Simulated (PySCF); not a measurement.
# Partial charges of `[GeH3][GeH3]`

Ge2H6.
SMILES with atom numbers: `[GeH3:1][GeH3:2]` (hydrogens: H3, H4, H5 on Ge1; H6, H7, H8 on Ge2)

Cartesian coordinates in Å at the PBE0-D3(BJ)/def2-SVP level; atoms count from 1:
```xyz
8
Ge2H6 angstrom
Ge    -1.2031    0.1188   -0.0243
Ge     1.2077   -0.1121    0.0117
H     -1.8059   -0.7606   -1.1352
H     -1.5988    1.5833   -0.2872
H     -1.7999   -0.3174    1.3265
H      1.6002   -1.5100    0.5244
H      1.8336    0.9456    0.9391
H      1.7842    0.0712   -1.4041
```

Density: PBE0/pcSseg-1 (PySCF); schemes: Mulliken, IAO, Hirshfeld and ESP-fitted. Geometry: PBE0-D3(BJ)/def2-SVP; no solvent, vibrations or thermal averaging. The calculation is non-relativistic, for germanium too.

**Question.** Which atoms carry the lowest charge in the Mulliken, IAO, Hirshfeld and ESP-fitted schemes?

**Answer.** The schemes don't all agree: Mulliken Ge1 and Ge2 (-0.019); IAO H3, H4, H5, H6 and 2 more (-0.066); Hirshfeld H6 (-0.068); ESP-fitted H6, H7 and H8 (-0.039).

**Question.** Which atoms carry the highest charge in the Mulliken, IAO, Hirshfeld and ESP-fitted schemes?

**Answer.** The schemes don't all agree: Mulliken H3, H4, H5, H6 and 2 more (+0.006); IAO Ge1 and Ge2 (+0.199); Hirshfeld Ge1 and Ge2 (+0.202); ESP-fitted Ge2 (+0.117).

**Question.** At which atom do the 4 schemes differ most?

**Answer.** At Ge1 and Ge2: from -0.019 (Mulliken) to +0.202 e (Hirshfeld), 0.221 e apart.

**Question.** What partial charge does each atom carry?

**Answer.** In e:

| atom | environment | Mulliken | IAO | Hirshfeld | ESP-fitted |
| --- | --- | --- | --- | --- | --- |
| Ge1 | germanium bonded to Ge and 3 H | -0.019 | +0.199 | +0.202 | +0.108 |
| Ge2 | germanium bonded to Ge and 3 H | -0.019 | +0.199 | +0.202 | +0.117 |
| H3 | Ge–H hydrogen | +0.006 | -0.066 | -0.067 | -0.037 |
| H4 | Ge–H hydrogen | +0.006 | -0.066 | -0.067 | -0.036 |
| H5 | Ge–H hydrogen | +0.006 | -0.066 | -0.067 | -0.037 |
| H6 | Ge–H hydrogen | +0.006 | -0.066 | -0.068 | -0.039 |
| H7 | Ge–H hydrogen | +0.006 | -0.066 | -0.067 | -0.039 |
| H8 | Ge–H hydrogen | +0.006 | -0.066 | -0.067 | -0.039 |

Mean size of the charges over all atoms: Hirshfeld 0.101 e, IAO 0.100 e, ESP-fitted 0.056 e, Mulliken 0.010 e. Each set sums to the total charge, 0, to within 0.001 e. The Hirshfeld scheme weights the molecular density at each point by an atom's share of the summed free-atom densities.

**Question.** How many electrons does the Mulliken scheme count on Ge1?

**Answer.** Z − q = 32 − (-0.019) = 32.019.

**Question.** Sum the charges by element.

**Answer.** 
| element | atoms | Mulliken | IAO | Hirshfeld | ESP-fitted |
| --- | --- | --- | --- | --- | --- |
| Ge | 2 | -0.039 | +0.398 | +0.404 | +0.226 |
| H | 6 | +0.039 | -0.398 | -0.404 | -0.226 |

Timing: the PBE0/pcSseg-1 NMR shielding run behind this (8 atoms in its input) took 6.3 s on one thread (processor not recorded).
